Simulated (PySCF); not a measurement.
## KAt: energy against distance

Set-up: K def2-SVP, At def2-SVP with ECP60; scalar-relativistic core potentials (PySCF 2.14). Energies in eV from K + At in their ground configurations at the same level. State: ¹Σ⁺ (singlet), closed shell.

Curves on a restricted Hartree–Fock reference rise too fast on stretching and do not dissociate correctly.

| R (Å) | RHF-MP2 |
| --- | --- |
| 2.725 | -2.370 |
| 2.852 | -2.727 |
| 2.979 | -2.927 |
| 3.074 | -3.004 |
| 3.169 | -3.036 |
| 3.264 | -3.035 |
| 3.391 | -2.995 |
| 3.549 | -2.905 |
| 3.739 | -2.761 |
| 3.993 | -2.537 |

**Question.** Put a parabola through the three lowest points of the RHF-MP2 curve and estimate Re, k and ωe (reduced mass 32.87 u; 1 eV/Å² = 0.16022 mdyn/Å; ωe = 1302.8·√(k/μ) cm⁻¹).

**Answer.** Through R = 3.074, 3.169, 3.264 Å the second-order coefficient is 1.83 eV/Å², so Re ≈ 3.214 Å, k ≈ 0.586 mdyn/Å and ωe ≈ 174 cm⁻¹. A polynomial fit of higher order to the unrounded RHF-MP2 energies gives Re = 3.211 Å, k = 0.517 mdyn/Å, ωe = 163 cm⁻¹; anharmonicity and rounding make the difference.

The higher-order fit for each curve: RHF-MP2: Re = 3.211 Å, ωe = 163 cm⁻¹, De = 3.04 eV.

Correlated steps freeze 9 core orbitals. Correlated levels converge slowly with the basis: in double zeta they bind strong bonds too weakly, by up to about 1 eV, and carry superposition errors of some tenths. These are scalar-relativistic numbers at best; spin–orbit coupling would shift them, the dissociation energy most. Where the molecule has an RHF reference, its open-shell atoms are computed with UHF.
